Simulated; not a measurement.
Results of a calculation; reference values are marked as such.
Dispersion coefficients C6 (hartree bohr^6) between ground-configuration atoms and ions, from the Casimir-Polder integral (3/pi) of alpha_A(iw) alpha_B(iw). Code: a radial shooting solver on a logarithmic mesh with Libxc functionals. Model: scalar-relativistic Kohn-Sham, LDA (Slater exchange, VWN5 correlation), spin-unpolarised, spherical densities, finite nucleus; Fermi nuclear charge, rms radius of each element as measured or else 0.836 A^(1/3) + 0.57 fm. Response by self-consistent Sternheimer equations with the Hartree and adiabatic LDA kernel, the relativistic mass of each level held fixed and spin-orbit coupling left out. For heavy and open-shell atoms this level of theory can miss by tens of per cent.

C6,Hg,Tl+,Pb2+,Bi3+,At5+,Rn6+,Fr7+,Ra8+
Hg,327.9,,,,,,,
Tl+,223.4,155.7,,,,,,
Pb2+,166.4,117.7,89.94,,,,,
Bi3+,130.2,93.12,71.73,57.56,,,,
At5+,86.86,63.19,49.26,39.92,28.10,,,
Rn6+,73.03,53.47,41.89,34.08,24.13,20.78,,
Fr7+,62.23,45.83,36.06,29.43,20.96,18.09,15.77,
Ra8+,53.62,39.69,31.35,25.67,18.37,15.88,13.88,12.23

Static polarisabilities (bohr^3): Hg ([Hg]) 33.76, Tl+ ([Hg]) 19.33, Pb2+ ([Hg]) 12.95, Bi3+ ([Hg]) 9.387, At5+ ([Hg]) 5.630, Rn6+ ([Hg]) 4.545, Fr7+ ([Hg]) 3.741, Ra8+ ([Hg]) 3.126. The combination rule 2 Ca Cb / ((alpha_b/alpha_a) Ca + (alpha_a/alpha_b) Cb) gives 51.77 for Tl+-Rn6+, against 53.47 from the integral.

Cost: 8 timed runs behind this took 1.5 to 6.9 s of wall time each (median 1.6 s), on one thread (processor not recorded).
